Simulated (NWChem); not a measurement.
|  | SMILES | formula | geometry optimised at |
|---|---|---|---|
| A | F[Se](F)(F)F | SeF4 | PBE0/def2-SVP |
| B | [I][Be][I] | BeI2 | PBE0/def2-SVP |
| C | [I][Zn][I] | ZnI2 | PBE0/def2-SVP |
| D | [I][Hg][I] | HgI2 | PBE0/def2-SVP |

Task: Rank by static isotropic polarisability, lowest first, as NWChem gives it at CAM-B3LYP/def2-SVPD; def2 core potentials past Kr.

Result: A (33.2 bohr³), B (85.5 bohr³), C (97.3 bohr³), D (112.8 bohr³)
